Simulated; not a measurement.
Total energies of Ga(NH2tBu)Et3 (C₁₀H₂₆GaN) from the program at PBE0-D4/def2-SVP, gas phase (1 Eh = 27.2114 eV = 2625.5 kJ/mol). The reference geometry is relaxed at PBE-D4/def2-SVP.

```
                 state                    geometry  energy (Eh)
      charge 0 singlet                   reference  -2375.00428
      charge 1 doublet                   reference  -2374.71770
      charge 1 doublet  relaxed at PBE-D4/def2-SVP  -2374.74631
free Ga atom (doublet)                           –  -1924.30552
 free N atom (quartet)                           –    -54.47898
 free C atom (triplet)                           –    -37.76066
 free H atom (doublet)                           –     -0.50029
```

**Question.** Work out the vertical ionisation energy to the doublet.

**Answer.** E(charge 1 doublet) − E(charge 0 singlet) = -2374.71770 − (-2375.00428) = 0.28658 Eh = 7.80 eV. For comparison, −ε of the highest occupied level is 6.08 eV at this level, 1.72 eV less.

**Question.** How much does the charge 1 doublet relax, and what is the adiabatic ionisation energy?

**Answer.** Relaxation: -2374.71770 − (-2374.74631) = 0.02861 Eh = 0.78 eV. Adiabatic ionisation energy: 0.25797 Eh = 7.02 eV, without zero-point energy. 

**Question.** What is the binding energy per atom against free atoms?

**Answer.** Atoms: 1 × (-1924.30552) + 1 × (-54.47898) + 10 × (-37.76066) + 26 × (-0.50029) = -2369.39864 Eh. Binding: -2369.39864 − (-2375.00428) = 5.60564 Eh = 152.54 eV, or 4.01 eV for each of 38 atoms (no zero-point energy, no counterpoise term).

Timing: 3 timed runs behind this (PBE0-D4/def2-SVP single point; inputs of 38 atoms) needed 22 to 55 s of wall time each, on 4 threads of Arm Neoverse V1. Launch command: `dft run in.yaml --threads 4 --pin off --events-out ev --progress --plain --max-ram 6963MiB`. The hosts were shared, so the times are rough. The program was a development build.
